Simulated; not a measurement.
The numbers below are computed, except where a source is named.
Neutral flerovium inside a hard spherical wall (all orbitals vanish at R), configuration held at [Rn] 5f14 6d10 7s2 7p2 and not refilled when levels cross. Code: a radial shooting solver on a logarithmic mesh with Libxc functionals. Model: scalar-relativistic Kohn-Sham, PBEsol, spin-polarised, spherical densities, point nucleus; open shells are filled with parallel spins first (spin-orbit coupling, left out, can overturn this in heavy ions). Eigenvalues in eV for spin up, with the zero of energy where the potential of the charges vanishes at infinity; a dash marks a level that is unbound or too diffuse for the functional's potential to be trusted. A positive occupied level is held by the wall or, in an anion where self-interaction has pushed it up, behind a barrier. The pressure on the wall is -dE/dV.

R (bohr) = free: E (hartree) -49424.7124; kinetic (hartree) 68198.289; e(6p) -77.314; e(6d) -17.069; e(7s) -16.059; e(7p) -3.647; e(7d, empty) -; e(6f, empty) -; pressure (GPa) 0
R (bohr) = 15: E (hartree) -49424.7124; kinetic (hartree) 68198.291; e(6p) -77.312; e(6d) -17.067; e(7s) -16.058; e(7p) -3.646; e(7d, empty) 0.788; e(6f, empty) 2.112; pressure (GPa) < 0.0001
R (bohr) = 12: E (hartree) -49424.7123; kinetic (hartree) 68198.292; e(6p) -77.296; e(6d) -17.051; e(7s) -16.042; e(7p) -3.633; e(7d, empty) 1.217; e(6f, empty) 3.128; pressure (GPa) 0.00257
R (bohr) = 10: E (hartree) -49424.7113; kinetic (hartree) 68198.299; e(6p) -77.222; e(6d) -16.979; e(7s) -15.977; e(7p) -3.573; e(7d, empty) 1.844; e(6f, empty) 4.362; pressure (GPa) 0.0267
R (bohr) = 7: E (hartree) -49424.6904; kinetic (hartree) 68198.418; e(6p) -76.517; e(6d) -16.300; e(7s) -15.379; e(7p) -2.876; e(7d, empty) 4.745; e(6f, empty) 8.308; pressure (GPa) 1.04
R (bohr) = 6: E (hartree) -49424.6518; kinetic (hartree) 68198.606; e(6p) -75.768; e(6d) -15.594; e(7s) -14.769; e(7p) -1.954; e(7d, empty) 7.454; e(6f, empty) 10.982; pressure (GPa) 4.10
R (bohr) = 5: E (hartree) -49424.5306; kinetic (hartree) 68199.205; e(6p) -74.224; e(6d) -14.173; e(7s) -13.501; e(7p) 0.291; e(7d, empty) 12.985; e(6f, empty) 15.348; pressure (GPa) 19.9
R (bohr) = 4: E (hartree) -49424.0536; kinetic (hartree) 68201.591; e(6p) -70.320; e(6d) -10.647; e(7s) -9.960; e(7p) 6.756; e(7d, empty) 26.226; e(6f, empty) 23.692; pressure (GPa) 137
R (bohr) = 3.5: E (hartree) -49423.3107; kinetic (hartree) 68205.195; e(6p) -66.003; e(6d) -6.680; e(7s) -5.452; e(7p) 14.633; e(7d, empty) 40.307; e(6f, empty) 31.493; pressure (GPa) 428
R (bohr) = 3: E (hartree) -49421.4268; kinetic (hartree) 68213.870; e(6p) -58.093; e(6d) 1.024; e(7s) 4.326; e(7p) 30.945; e(7d, empty) 66.414; e(6f, empty) 45.067; pressure (GPa) 1550
R (bohr) = 1.5: E (hartree) -49321.1207; kinetic (hartree) 68587.691; e(6p) 91.922; e(6d) 191.98; e(7s) 327.64; e(7p) 461.60; e(7d, empty) 585.00; e(6f, empty) 310.57; pressure (GPa) 327000

Cost: 11 timed runs behind this took 0.46 to 0.56 s of wall time each (median 0.52 s), on one thread (processor not recorded).
